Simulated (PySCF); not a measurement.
## Successive ionisation energies of americium

Calculated with PySCF 2.14, two-component X2C-1e (Gaussian nucleus, no Breit or QED terms), each ion in its own even-tempered basis; GMP2 freezes the deep shells of the larger ions and drops the highest virtual spinors; eV.

```json
{"ion": "Am⁷³⁺", "configuration": "[Ar] 3d4", "GHF (spin-free)": "9257.5", "GHF (screened spin-orbit)": "9385.1", "GMP2 (screened spin-orbit)": "9385.9", "NIST": "9380 ± 90", "kind": "theoretical"}
{"ion": "Am⁷⁴⁺", "configuration": "[Ar] 3d3", "GHF (spin-free)": "9446.4", "GHF (screened spin-orbit)": "9571.2", "GMP2 (screened spin-orbit)": "9572.0", "NIST": "9560 ± 90", "kind": "theoretical"}
{"ion": "Am⁷⁵⁺", "configuration": "[Ar] 3d2", "GHF (spin-free)": "9637.0", "GHF (screened spin-orbit)": "9775.9", "GMP2 (screened spin-orbit)": "9775.8", "NIST": "9770 ± 100", "kind": "theoretical"}
{"ion": "Am⁷⁶⁺", "configuration": "[Ar] 3d1", "GHF (spin-free)": "9817.1", "GHF (screened spin-orbit)": "9965.2", "GMP2 (screened spin-orbit)": "9965.0", "NIST": "9960 ± 110", "kind": "theoretical"}
{"ion": "Am⁷⁷⁺", "configuration": "[Ar]", "GHF (spin-free)": "10817.7", "GHF (screened spin-orbit)": "10497.8", "GMP2 (screened spin-orbit)": "10499.0", "NIST": "10490 ± 120", "kind": "theoretical"}
{"ion": "Am⁷⁸⁺", "configuration": "[Ne] 3s2 3p5", "GHF (spin-free)": "10979.5", "GHF (screened spin-orbit)": "10661.4", "GMP2 (screened spin-orbit)": "10662.8", "NIST": "10650 ± 120", "kind": "theoretical"}
{"ion": "Am⁷⁹⁺", "configuration": "[Ne] 3s2 3p4", "GHF (spin-free)": "11142.3", "GHF (screened spin-orbit)": "10840.3", "GMP2 (screened spin-orbit)": "10841.1", "NIST": "10830 ± 140", "kind": "theoretical"}
{"ion": "Am⁸⁰⁺", "configuration": "[Ne] 3s2 3p3", "GHF (spin-free)": "11360.0", "GHF (screened spin-orbit)": "11006.1", "GMP2 (screened spin-orbit)": "11006.9", "NIST": "11000 ± 150", "kind": "theoretical"}
{"ion": "Am⁸¹⁺", "configuration": "[Ne] 3s2 3p2", "GHF (spin-free)": "11524.8", "GHF (screened spin-orbit)": "12417.2", "GMP2 (screened spin-orbit)": "12419.0", "NIST": "12400 ± 160", "kind": "theoretical"}
{"ion": "Am⁸²⁺", "configuration": "[Ne] 3s2 3p1", "GHF (spin-free)": "11691.0", "GHF (screened spin-orbit)": "12617.8", "GMP2 (screened spin-orbit)": "12617.5", "NIST": "12600 ± 170", "kind": "theoretical"}
{"ion": "Am⁸³⁺", "configuration": "[Ne] 3s2", "GHF (spin-free)": "13023.3", "GHF (screened spin-orbit)": "13020.1", "GMP2 (screened spin-orbit)": "13024.1", "NIST": "13000 ± 190", "kind": "theoretical"}
{"ion": "Am⁸⁴⁺", "configuration": "[Ne] 3s1", "GHF (spin-free)": "13211.1", "GHF (screened spin-orbit)": "13207.8", "GMP2 (screened spin-orbit)": "13208.7", "NIST": "13190 ± 200", "kind": "theoretical"}
```
